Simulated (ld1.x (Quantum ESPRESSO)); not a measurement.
PBE TM dataset for astatine (At), fully relativistic all-electron reference.

ld1.x (Quantum ESPRESSO) 7.5 input, shortened:

```
&input
   title='At', zed=85., rel=2, dft='PBE', iswitch=3,
   config='[Xe] 4f14 5d10 6s1.75 6p5.25 6d-2', rel_dist='average'
 /
 &inputp
   pseudotype=2, tm=.true., lloc=1,
   nlcc=.true., rcore=0.70
 /
3
6S  1  0   1.75   0.00  1.54  1.54  0.0
6D  3  2  -2.00   0.20  1.42  1.42  0.0
6P  2  1   5.25   0.00  1.76  1.76  0.0
 &test
   configts(1)='6s1.75 6p5.25'
 /
```

Open shells are filled in proportion to 2j + 1 (rel_dist='average').

Poles of the logarithmic derivatives, all-electron (AE) and pseudo (PS). s: poles at 3.1 (AE) and 3.8 (PS) Ry. p1/2: poles at no energy (AE) and 3.7 (PS) Ry. p3/2: poles at no energy (AE) and 3.7 (PS) Ry. d3/2: poles at -2.5 (AE) and -1.9 (PS) Ry. d5/2: poles at -2.2 (AE) and no energy (PS) Ry. Test radius 1.89 bohr.

* Ghost test: ghost states, extra bound levels that the all-electron valence spectrum of the same l lacks: d5/2 at -5355.4 eV, s at -71.0 eV; a true bound ghost makes a file unfit for plane-wave use (spherical-Bessel basis up to 400 Ry, 20 bohr box)
* Largest excitation error: +1514 meV (all-electron minus pseudo) for 6s2 6p2, out of 7 test configurations

Cost: the calculation behind this took 2.8 s on one thread (processor not recorded).
